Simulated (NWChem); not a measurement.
System: BNH5Cl; SMILES of its parts BCl.N

```xyz
8

B     -0.8110    -0.4023     0.0000
H     -1.4403    -0.5873     1.0350
H     -1.4401    -0.5875    -1.0351
Cl     0.1223     1.2117     0.0000
N      0.3775    -1.5256     0.0004
H      0.9806    -1.4090    -0.8287
H      0.0030    -2.4866     0.0014
H      0.9813    -1.4074     0.8287
```
Atoms are numbered in this order, from 1.

Geometry: optimised at PBE-D3(BJ)/def2-SVP.

 Unshifted, non-relativistic core excitations; the lowest 4 roots alone, so stronger bands may lie above.

**Question.** List the first Cl K-edge excitations from BHandHLYP/6-311G** (spherical d), restricted-window TDA (NWChem).

**Answer.** 
```tsv
state	energy (eV)	dipole oscillator strength	leading excitation (squared amplitude)
S1	2794.3	0.0007	1s of atom 4 or its equivalents → LUMO (0.93)
S2	2794.6	0.0026	1s of atom 4 or its equivalents → LUMO+3 (0.85)
S3	2796.2	0.0003	1s of atom 4 or its equivalents → LUMO+2 (0.99)
S4	2796.4	0.0001	1s of atom 4 or its equivalents → LUMO+1 (0.96)
```
